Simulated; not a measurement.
Reactions of C₂H₇InO, SMILES `C[O][InH][CH3]`.

Gas-phase electronic energies from the program, PBE0-D4/def2-TZVP geometries. CBS: MP2 limit from def2 TZ/QZ plus the TZ coupled-cluster correction, frozen cores. This one scheme is used for every species, atoms too. Open shells (•) are unrestricted, without spin–orbit coupling. Spin–orbit coupling would lower the free atoms: a little for C, O; strongly for In. Elements past krypton have def2 core potentials. Bonds to In, Ti are less sure, by a few kJ/mol each and by 10 to 20 or more in all where they break to atoms, as the def2 sets lack core-valence functions. Scalar relativity is left out up to krypton. One conformer a species, not always the lowest.

```csv
reaction,CCSD/CBS(def2) (kcal/mol),HF/CBS(def2) (kcal/mol),MP2/CBS(def2) (kcal/mol),CCSD(T)/CBS(def2) (kcal/mol)
`C[O][InH][CH3]` + H₂ → `C[O][InH2]` + CH₄,-10.1,-16.3,-7.0,-8.9
`C[O][InH][CH3]` → `[CH2]` (triplet) + `C[O][InH2]`,108.4,73.2,115.6,111.3
`C[O][InH][CH3]` + PH₃ → `[CH3][InH][PH2]` + CH₃OH,-3.8,-4.3,-4.0,-3.5
`C[O][InH][CH3]` + `[OH][Ti]([SH])([Cl])[Cl]` → `C[O][Ti]([SH])([Cl])[Cl]` + `C[O][InH2]`,14.5,9.7,15.9,14.4
`C[O][InH][CH3]` + HCl → `[CH3][InH][Cl]` + CH₃OH,-24.1,-29.6,-23.5,-23.1
`C[O][InH][CH3]` → 2 C• + 7 H• + In• + O•,875.3,640.9,893.4,887.5
`C[O][InH][CH3]` + `CCO` → `CC[O][InH][CH3]` + CH₃OH,-0.8,0.2,-1.1,-1.0
```

Largest T1 diagnostic: 0.026, for `[OH][Ti]([SH])([Cl])[Cl]`, so its coupled-cluster energy is less sure.

Wall-clock times of runs on species here (2 to 14 atoms): PBE0-D4/def2-TZVP relaxation (14 runs), 0.15 s to 1.7 min each on 2 to 4 threads, plus one NVIDIA H100 GPU for 2 of the runs; PBE0-D4/def2-TZVP vibrational analysis (13 runs), 0.15 s to 2.1 min each on 2 to 4 threads, plus one NVIDIA H100 GPU for one of the runs. They ran on AMD EPYC 7R13 or Arm Neoverse V2 (where recorded). Some hosts and some GPUs were shared, and the program was a development build.
